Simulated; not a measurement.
Si(NMeEt)Me3 (C6H17NSi). Charge 0, multiplicity 1. Geometry PBE-D4/def2-SVP.

```xyz
25

Si   -0.872   -0.070    0.466
N     0.622    0.709   -0.067
C     0.563    1.754   -1.072
C     1.927    0.077    0.073
C     2.305   -0.912   -1.039
H     1.331    2.540   -0.876
H     0.727    1.396   -2.120
H    -0.425    2.257   -1.056
H     2.703    0.879    0.126
H     1.972   -0.444    1.053
H     3.331   -1.309   -0.891
H     1.607   -1.775   -1.060
H     2.275   -0.434   -2.040
C    -0.453   -1.251    1.880
H    -1.388   -1.690    2.285
H     0.062   -0.727    2.711
H     0.191   -2.092    1.549
C    -1.717   -1.040   -0.931
H    -2.685   -1.473   -0.601
H    -1.075   -1.872   -1.286
H    -1.925   -0.383   -1.801
C    -2.074    1.259    1.075
H    -2.391    1.945    0.263
H    -1.617    1.871    1.879
H    -2.993    0.787    1.480
```

LC-ωPBE has ω = 0.4 bohr⁻¹. B3LYP takes the VWN-RPA correlation.

Task: Estimate the orbital energies around the gap (eV) with PBE-D4/def2-SVP, r2SCAN-D4/def2-TZVP, B3LYP-D4/6-31G, B3LYP-D4/def2-TZVP, LC-ωPBE/def2-TZVP.

Result: 
| orbital | PBE-D4/def2-SVP | r2SCAN-D4/def2-TZVP | B3LYP-D4/6-31G | B3LYP-D4/def2-TZVP | LC-ωPBE/def2-TZVP |
| --- | --- | --- | --- | --- | --- |
| HOMO−13 | -9.80 | -10.28 | -11.08 | -11.18 | -14.46 |
| HOMO−12 | -9.62 | -10.10 | -10.91 | -11.00 | -14.25 |
| HOMO−11 | -9.58 | -10.05 | -10.84 | -10.95 | -14.20 |
| HOMO−10 | -9.34 | -9.81 | -10.60 | -10.72 | -13.92 |
| HOMO−9 | -9.18 | -9.65 | -10.45 | -10.55 | -13.73 |
| HOMO−8 | -9.11 | -9.56 | -10.33 | -10.46 | -13.61 |
| HOMO−7 | -9.00 | -9.48 | -10.27 | -10.37 | -13.51 |
| HOMO−6 | -8.90 | -9.37 | -10.16 | -10.26 | -13.38 |
| HOMO−5 | -8.63 | -9.06 | -9.80 | -9.96 | -13.07 |
| HOMO−4 | -8.01 | -8.41 | -9.16 | -9.33 | -12.33 |
| HOMO−3 | -7.46 | -7.83 | -8.54 | -8.73 | -11.66 |
| HOMO−2 | -7.03 | -7.38 | -8.12 | -8.21 | -11.21 |
| HOMO−1 | -7.02 | -7.38 | -8.10 | -8.20 | -11.16 |
| HOMO | -4.49 | -4.89 | -5.28 | -5.76 | -8.63 |
| LUMO | 0.53 | 0.69 | 1.75 | 0.50 | 2.87 |
| LUMO+1 | 1.38 | 1.49 | 2.57 | 1.31 | 3.71 |
| LUMO+2 | 1.43 | 1.59 | 2.70 | 1.37 | 3.78 |
| LUMO+3 | 1.70 | 1.76 | 2.86 | 1.56 | 3.96 |
| LUMO+4 | 1.73 | 1.81 | 3.04 | 1.90 | 4.34 |
| LUMO+5 | 2.00 | 2.07 | 3.29 | 2.03 | 4.48 |

Wall-clock times with 25 atoms in the input: PBE-D4/def2-SVP single point, 4.8 s; B3LYP-D4/6-31G single point, 4.9 s; r2SCAN-D4/def2-TZVP single point, 16 s; B3LYP-D4/def2-TZVP single point, 17 s; LC-wPBE/def2-TZVP single point, 20 s. They ran on 4 threads of Intel Xeon at 2.5 GHz. Launch command: `dft run in.yaml --threads 4 --pin off --events-out ev --progress --plain --max-ram 4787MiB`. Each time covers all that its run computed. The hosts were shared with other jobs. The program was a development build.
